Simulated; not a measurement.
`[NH]=[Ta]([NH2])([OH])[F]` + `C[SiH2]N[SiH2]Cl` → `[NH]=[Ta]([NH2])([OH])[Cl]` + `C[SiH2]N[SiH2]F`  (redistribution)

Isolated molecules relaxed with PBE0-D4/def2-TZVP; ΔE leaves out vibrations. CBS: MP2 limit from def2 TZ/QZ plus the TZ coupled-cluster correction, frozen cores. def2 core potentials past Kr. For Ta outer-core shells are correlated without core-valence functions, which leaves a few kJ/mol of doubt a bond. Each species was taken in one conformer, which may not be the lowest.

```
                     species  CCSD(T)/CBS(def2) energy (Eh)
 `[NH]=[Ta]([NH2])([OH])[F]`                     -343.86348
          `C[SiH2]N[SiH2]Cl`                    -1135.62590
`[NH]=[Ta]([NH2])([OH])[Cl]`                     -703.85003
           `C[SiH2]N[SiH2]F`                     -775.65602
```

(1) Work out ΔE.

Largest T1 diagnostic among the species: 0.018.

## Answers

(1) ΔE = (-703.85003) + (-775.65602) − (-343.86348) − (-1135.62590) = -0.01667 Eh = -0.45 eV.

From PBE to PBE0 (25 % exact exchange), in def2-TZVPP and without D4, ΔE moves by −0.05 eV.

Wall times of runs on species here (9 to 13 atoms): PBE0-D4/def2-TZVPP single point (4 runs), 2.5 to 5 s each; CCSD(T)/def2-TZVPP single point (4 runs), 2.6 to 6.9 min each. They ran on 4 threads of various Arm Neoverse and Intel Xeon processors. The hosts were shared, and the program was a development build.
